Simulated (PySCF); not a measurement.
Ga(F)2(OH)(AsH3) (AsF2GaH4O), SMILES [AsH3].[OH][Ga]([F])[F] (of its parts, which are bonded in the computed structure), neutral, multiplicity 1.

Geometry: PBE0-D3(BJ)/def2-SVP. Other conformers were not sampled.

Two levels are set side by side: PBE/def2-TZVP (PySCF) and PBE0/def2-TZVP (PySCF). Same geometry, gas phase. Differences are taken from unrounded values.

```tsv
quantity	PBE0
orbital gap (eV)	7.98
highest occupied level (eV)	-8.66
lowest empty level (eV)	-0.68
dipole moment (D)	5.03
mean polarisability (bohr³)	58.5
```

Task: What does PBE give, and how far is it from PBE0? (The exact figures need the calculation; the answer reports its results.)

Result: 
```json
[
 {"quantity": "orbital gap (eV)", "PBE": "5.41", "PBE minus PBE0": "-2.57"},
 {"quantity": "highest occupied level (eV)", "PBE": "-7.03", "PBE minus PBE0": "1.63"},
 {"quantity": "lowest empty level (eV)", "PBE": "-1.62", "PBE minus PBE0": "-0.94"},
 {"quantity": "dipole moment (D)", "PBE": "4.82", "PBE minus PBE0": "-0.21"},
 {"quantity": "mean polarisability (bohr³)", "PBE": "62.3", "PBE minus PBE0": "3.8"}
]
```

PBE's occupied levels lie high since its potential decays too fast outside the molecule; exact exchange lowers them and widens the gap. PBE's more diffuse valence density responds more strongly to a field. Differences between two approximate levels are no errors against the true value.

Rough cost on one machine, each run with all the roots and properties that it gave: PBE0 against PBE within a factor of 2.
